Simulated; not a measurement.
The numbers below are computed, except where a source is named.
Species: the thorium ion Th30+. Configuration: [Kr] 4d10 4f14.

Code: a radial shooting solver on a logarithmic mesh with Libxc functionals. Model: non-relativistic Kohn-Sham, LB94 model potential, spin-polarised, spherical densities, point nucleus; relativity is left out, which matters for an element this heavy.

Energy parts (eV):
part                   energy
kinetic             652823.69
electron-nucleus  -1496159.47
Hartree             201689.30
(The LB94 potential has no energy functional, so no total or exchange-correlation energy is given.)

Orbitals (lengths in bohr, moments of r in powers of bohr; r(max) is where P^2 peaks; r(90%) holds 90 % of the orbital's charge):
| orbital | occ. | eigenvalue (eV) | <1/r> | r(max) | <r> | r(90%) |
|---|---|---|---|---|---|---|
| 1s | 2 | -97059.08 | 89.48 | 0.01116 | 0.01679 | 0.0298 |
| 2s | 2 | -17469.08 | 21.21 | 0.06036 | 0.07029 | 0.108 |
| 2p | 6 | -16926.86 | 21.27 | 0.04671 | 0.05927 | 0.0955 |
| 3s | 2 | -4988.656 | 8.344 | 0.1632 | 0.1750 | 0.255 |
| 3p | 6 | -4722.740 | 8.314 | 0.1530 | 0.1660 | 0.247 |
| 3d | 10 | -4225.256 | 8.267 | 0.1192 | 0.1439 | 0.221 |
| 4s | 2 | -1835.042 | 3.781 | 0.3561 | 0.3729 | 0.530 |
| 4p | 6 | -1712.560 | 3.713 | 0.3526 | 0.3719 | 0.534 |
| 4d | 10 | -1484.587 | 3.576 | 0.3396 | 0.3670 | 0.540 |
| 4f | 14 | -1170.334 | 3.363 | 0.2866 | 0.3501 | 0.537 |

The highest occupied level is 4f at -1170.3 eV. For comparison, the ionisation energy in NIST's Atomic Spectra Database is 1090 eV (theoretical). In exact Kohn-Sham theory the highest level is minus the ionisation energy, but local and semilocal functionals leave it too shallow, through self-interaction and a potential that decays too fast; potentials with the right tail come closer. Summed over all electrons, <r^2> = 5.318 bohr^2, which gives a Langevin (diamagnetic) susceptibility term of -4.21 x 10^-6 cm^3/mol. The density falls to 0.001 e/bohr^3 at r = 1.16 bohr.

The run behind this took 0.18 s of wall time on one thread (processor not recorded).
